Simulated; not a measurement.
Results of a calculation; reference values are marked as such.
Species: Es III. Configuration: [Rn] 5f8 6d1 7p2 (not the ground configuration). Level of theory: Dirac Kohn-Sham, PBE, spin-unpolarised, spherical densities, point nucleus; open shells fill j = l - 1/2 first (a radial shooting solver on a logarithmic mesh with Libxc functionals).

Normalised radial functions P(r) = r R(r) (large component), r in bohr:

```
   r/bohr * 6s1/2 (the largest magnitude, 1.05, reaches the edge; | marks zero)
 0.002939                             |   *
 0.004047                             |   *
 0.005573                             |   *
 0.007675                             |  *
  0.01057                             | *
  0.01456                            *|
  0.02004                          *  |
   0.0276                        *    |
  0.03801                        *    |
  0.05235                            *|
  0.07209                             |    *
  0.09928                             |       *
   0.1367                             | *
   0.1883                    *        |
   0.2593                    *        |
   0.3571                             |      *
   0.4918                             |               *
   0.6772                             *
   0.9326      *                      |
    1.284  *                          |
    1.769              *              |
    2.436                         *   |
    3.354                            *|
    4.619                             *
    6.361                             *
     8.76                             *
    12.06                             *
```

6s1/2: eigenvalue -89.082 eV, 5 radial nodes at r = 0.0134, 0.0561, 0.145, 0.316, 0.674 bohr, <r> = 1.24 bohr, 90 % of the charge inside 1.75 bohr.

The calculation behind this took 0.32 s on one thread (processor not recorded).
